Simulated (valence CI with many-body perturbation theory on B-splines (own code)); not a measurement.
Forbidden lines of Bk⁵⁵⁺

Level of theory: configuration interaction combined with many-body perturbation theory (CI+MBPT): six valence electrons over a frozen Dirac-Fock core [Kr], radial functions for each j: 7 s, 7 p, 8 d, 6 f, 4 g, 1 h, with the one-electron correlation potential Σ1 (screened to all orders), the two-electron term Σ2, the three-electron term Σ3, Breit, model QED; selected single and double excitations, second order for the rest, scaled by the run's own slope (own B-spline code, finite nucleus).

The last digits are not significant, and no measured levels were compared; by estimate large intervals hold to a few tenths of a per cent, small ones and those within an open d or f shell to about a per cent. Among the levels kept, up to 670 cm⁻¹ of a level comes from second order outside the variational space, and about a tenth of that is noise between levels of different J, which matters for small intervals. The list stops below the first excitations out of the core. Only levels of the ground parity were solved; by the run's estimate the other parity begins above the list, which can be wrong where configurations are misplaced.

Lines 51 to 88 of 88 in falling wavelength, among levels below 1626100 cm⁻¹, chosen from the decays that carry over 1 % of a level's rate. Wavelengths and rates use the calculated energies. Electric multipoles are in the length gauge with retardation, E1 and E2 with the static RPA response of the core. M1 uses the relativistic operator with retardation. S is in atomic units (e²a₀⁴ for E2 and M2, e²a₀⁶ for E3), for M1 in squared Bohr magnetons. Weak lines are less certain than strong ones. Lines between different terms over intervals too small for the method are left out, as are lines whose strength nearly cancels. The highest levels of a list are the least certain.

Levels are named by their leading jj configuration (3d3/2^4 stands for four electrons in 3d with j = 3/2), which in mixed levels can hold well under half, so a name can repeat and another be missing. Letters in brackets count levels of one name in rising energy.

| λ vac (Å) | Upper | Lower | Type | A (s⁻¹) | S (a.u.) |
| --- | --- | --- | --- | --- | --- |
| 162.2 | (4d3/2^2 4d5/2^4) J=4 [a] | (4d3/2^3 4d5/2^3) J=4 [a] | M1 | 5.58e+06 | 7.95e+00 |
| 162.1 | (4d3/2^2 4d5/2^4) J=6 | (4d3/2^3 4d5/2^3) J=5 | M1 | 7.21e+05 | 1.48e+00 |
| 161.6 | (4d3/2^2 4d5/2^4) J=4 [c] | (4d3/2^3 4d5/2^3) J=3 [c] | M1 | 1.66e+06 | 2.33e+00 |
| 161.1 | (4d3/2^2 4d5/2^4) J=2 [b] | (4d3/2^3 4d5/2^3) J=2 [a] | M1 | 1.91e+06 | 1.48e+00 |
| 160.5 | (4d3/2^2 4d5/2^4) J=4 [c] | (4d3/2^3 4d5/2^3) J=4 [b] | M1 | 1.25e+06 | 1.73e+00 |
| 159.6 | (4d3/2^2 4d5/2^4) J=3 [a] | (4d3/2^3 4d5/2^3) J=4 [a] | M1 | 2.30e+06 | 2.43e+00 |
| 158.8 | (4d3/2^2 4d5/2^4) J=3 [a] | (4d3/2^3 4d5/2^3) J=3 [a] | M1 | 2.76e+06 | 2.87e+00 |
| 156.6 | (4d3/2^2 4d5/2^4) J=5 | (4d3/2^3 4d5/2^3) J=4 [a] | M1 | 2.44e+05 | 3.82e-01 |
| 154.9 | (4d3/2^3 4d5/2^3) J=0 | (4d3/2^4 4d5/2^2) J=2 | E2 | 1.93e+04 | 1.54e-03 |
| 154.7 | (4d3/2^2 4d5/2^4) J=4 [b] | (4d3/2^3 4d5/2^3) J=5 | M1 | 2.28e+06 | 2.81e+00 |
| 154.6 | (4d3/2^3 4d5/2^3) J=3 [b] | (4d3/2^4 4d5/2^2) J=4 | M1 | 1.09e+06 | 1.04e+00 |
| 153.8 | (4d3/2^2 4d5/2^4) J=1 | (4d3/2^3 4d5/2^3) J=1 [a] | M1 | 2.06e+06 | 8.33e-01 |
| 150.1 | (4d3/2^2 4d5/2^4) J=2 [c] | (4d3/2^3 4d5/2^3) J=3 [b] | M1 | 2.08e+05 | 1.30e-01 |
| 149.9 | (4d3/2^2 4d5/2^4) J=3 [b] | (4d3/2^3 4d5/2^3) J=4 [a] | M1 | 3.46e+05 | 3.02e-01 |
| 149.1 | (4d3/2^2 4d5/2^4) J=2 [b] | (4d3/2^3 4d5/2^3) J=1 [a] | M1 | 8.64e+04 | 5.31e-02 |
| 148.5 | (4d3/2^3 4d5/2^3) J=1 [b] | (4d3/2^4 4d5/2^2) J=2 | M1 | 1.25e+05 | 4.55e-02 |
| 148.2 | (4d3/2^2 4d5/2^4) J=2 [c] | (4d3/2^3 4d5/2^3) J=2 [a] | M1 | 2.64e+05 | 1.59e-01 |
| 147.7 | (4d3/2^3 4d5/2^3) J=4 [b] | (4d3/2^4 4d5/2^2) J=2 | E2 | 8.77e+02 | 4.96e-04 |
| 146.9 | (4d3/2^3 4d5/2^3) J=2 [b] | (4d3/2^4 4d5/2^2) J=2 | M1 | 3.10e+05 | 1.82e-01 |
| 146.8 | (4d3/2^3 4d5/2^3) J=3 [c] | (4d3/2^4 4d5/2^2) J=2 | M1 | 5.18e+05 | 4.25e-01 |
| 145.3 | (4d3/2^2 4d5/2^4) J=4 [c] | (4d3/2^3 4d5/2^3) J=3 [b] | M1 | 5.18e+04 | 5.30e-02 |
| 145.2 | (4d3/2^2 4d5/2^4) J=4 [b] | (4d3/2^3 4d5/2^3) J=3 [a] | M1 | 2.90e+05 | 2.96e-01 |
| 144.8 | (4d3/2^2 4d5/2^4) J=2 [d] | (4d3/2^3 4d5/2^3) J=3 [c] | M1 | 8.58e+05 | 4.83e-01 |
| 144.7 | (4d3/2^2 4d5/2^4) J=2 [d] | (4d3/2^3 4d5/2^3) J=2 [b] | M1 | 1.90e+05 | 1.07e-01 |
| 144.3 | (4d3/2^2 4d5/2^4) J=2 [b] | (4d3/2^3 4d5/2^3) J=3 [a] | M1 | 4.96e+05 | 2.77e-01 |
| 143.1 | (4d3/2^2 4d5/2^4) J=2 [d] | (4d3/2^3 4d5/2^3) J=1 [b] | M1 | 9.75e+05 | 5.30e-01 |
| 140.4 | (4d3/2^3 4d5/2^3) J=4 [b] | (4d3/2^4 4d5/2^2) J=4 | M1 | 5.64e+04 | 5.21e-02 |
| 140.4 | (4d3/2^3 4d5/2^3) J=4 [b] | (4d3/2^4 4d5/2^2) J=4 | E2 | 4.51e+03 | 1.98e-03 |
| 139.7 | (4d3/2^3 4d5/2^3) J=2 [b] | (4d3/2^4 4d5/2^2) J=4 | E2 | 9.03e+03 | 2.14e-03 |
| 139.6 | (4d3/2^3 4d5/2^3) J=3 [c] | (4d3/2^4 4d5/2^2) J=4 | M1 | 4.29e+05 | 3.02e-01 |
| 133.9 | (4d3/2^2 4d5/2^4) J=2 [c] | (4d3/2^3 4d5/2^3) J=3 [a] | M1 | 4.54e+05 | 2.02e-01 |
| 131.5 | (4d3/2^2 4d5/2^4) J=2 [d] | (4d3/2^3 4d5/2^3) J=3 [b] | M1 | 6.57e+05 | 2.77e-01 |
| 130.6 | (4d3/2^2 4d5/2^4) J=4 [c] | (4d3/2^3 4d5/2^3) J=4 [a] | M1 | 3.84e+05 | 2.85e-01 |
| 130.1 | (4d3/2^2 4d5/2^4) J=2 [d] | (4d3/2^3 4d5/2^3) J=2 [a] | M1 | 2.10e+05 | 8.58e-02 |
| 130.0 | (4d3/2^2 4d5/2^4) J=4 [c] | (4d3/2^3 4d5/2^3) J=3 [a] | M1 | 2.55e+05 | 1.87e-01 |
| 128.1 | (4d3/2^2 4d5/2^4) J=0 [b] | (4d3/2^3 4d5/2^3) J=1 [b] | M1 | 3.91e+06 | 3.04e-01 |
| 122.2 | (4d3/2^2 4d5/2^4) J=2 [d] | (4d3/2^3 4d5/2^3) J=1 [a] | M1 | 1.56e+05 | 5.28e-02 |
| 111.0 | (4d3/2^2 4d5/2^4) J=0 [b] | (4d3/2^3 4d5/2^3) J=1 [a] | M1 | 7.71e+04 | 3.91e-03 |

The calculation behind this took 19 min (wall time) on one thread of Intel Xeon at 2.3 GHz. The host was shared with other jobs.
